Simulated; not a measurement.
All-electron atom: the hassium ion Hs+ in [Rn] 5f14 6d5 7s2.

Method: scalar-relativistic Kohn-Sham, PBEsol, spin-polarised, spherical densities, point nucleus; open shells are filled with parallel spins first (spin-orbit coupling, left out, can overturn this in heavy ions); computed with a radial shooting solver on a logarithmic mesh with Libxc functionals.

Energy parts (hartree):
total: -42615.1078
kinetic: 55451.4748
electron-nucleus: -112741.8085
Hartree: 15303.3167
exchange-correlation: -628.0908

Orbitals (lengths in bohr, moments of r in powers of bohr):
1s up: occ. 1; eigenvalue (hartree) -6435.395; <r^2> 0.0001581
1s down: occ. 1; eigenvalue (hartree) -6435.395; <r^2> 0.0001581
2s up: occ. 1; eigenvalue (hartree) -1287.282; <r^2> 0.002313
2s down: occ. 1; eigenvalue (hartree) -1287.277; <r^2> 0.002313
2p up: occ. 3; eigenvalue (hartree) -985.9437; <r^2> 0.002341
2p down: occ. 3; eigenvalue (hartree) -985.9392; <r^2> 0.002341
3s up: occ. 1; eigenvalue (hartree) -341.3452; <r^2> 0.01501
3s down: occ. 1; eigenvalue (hartree) -341.3433; <r^2> 0.01501
3p up: occ. 3; eigenvalue (hartree) -260.6505; <r^2> 0.01765
3p down: occ. 3; eigenvalue (hartree) -260.6486; <r^2> 0.01765
3d up: occ. 5; eigenvalue (hartree) -208.9992; <r^2> 0.01498
3d down: occ. 5; eigenvalue (hartree) -208.9958; <r^2> 0.01498
4s up: occ. 1; eigenvalue (hartree) -95.50453; <r^2> 0.06732
4s down: occ. 1; eigenvalue (hartree) -95.50046; <r^2> 0.06732
4p up: occ. 3; eigenvalue (hartree) -69.41595; <r^2> 0.08403
4p down: occ. 3; eigenvalue (hartree) -69.41221; <r^2> 0.08403
4d up: occ. 5; eigenvalue (hartree) -49.74545; <r^2> 0.09061
4d down: occ. 5; eigenvalue (hartree) -49.74103; <r^2> 0.09060
4f up: occ. 7; eigenvalue (hartree) -30.91497; <r^2> 0.08291
4f down: occ. 7; eigenvalue (hartree) -30.91079; <r^2> 0.08291
5s up: occ. 1; eigenvalue (hartree) -23.96125; <r^2> 0.2639
5s down: occ. 1; eigenvalue (hartree) -23.95172; <r^2> 0.2640
5p up: occ. 3; eigenvalue (hartree) -15.39340; <r^2> 0.3521
5p down: occ. 3; eigenvalue (hartree) -15.38502; <r^2> 0.3521
5d up: occ. 5; eigenvalue (hartree) -8.37112; <r^2> 0.4602
5d down: occ. 5; eigenvalue (hartree) -8.36257; <r^2> 0.4595
5f up: occ. 7; eigenvalue (hartree) -1.94088; <r^2> 0.7609
5f down: occ. 7; eigenvalue (hartree) -1.92001; <r^2> 0.7477
6s up: occ. 1; eigenvalue (hartree) -4.26013; <r^2> 1.168
6s down: occ. 1; eigenvalue (hartree) -4.21730; <r^2> 1.153
6p up: occ. 3; eigenvalue (hartree) -2.12250; <r^2> 1.881
6p down: occ. 3; eigenvalue (hartree) -2.03980; <r^2> 1.846
6d up: occ. 5; eigenvalue (hartree) -0.55953; <r^2> 4.338
6d down: occ. 0; eigenvalue (hartree) -0.45177; <r^2> 4.641
7s up: occ. 1; eigenvalue (hartree) -0.61433; <r^2> 7.268
7s down: occ. 1; eigenvalue (hartree) -0.52590; <r^2> 7.945
7p up: occ. 0; eigenvalue (hartree) -0.27715; <r^2> 15.19
7p down: occ. 0; eigenvalue (hartree) -0.23527; <r^2> 17.77

The highest occupied level is 7s down at -14.311 eV. Summed over all electrons, <r^2> = 71.22 bohr^2, which gives a Langevin (diamagnetic) susceptibility term of -56.4 x 10^-6 cm^3/mol.

Time and hardware: the run behind this needed 0.35 s on one thread (processor not recorded).
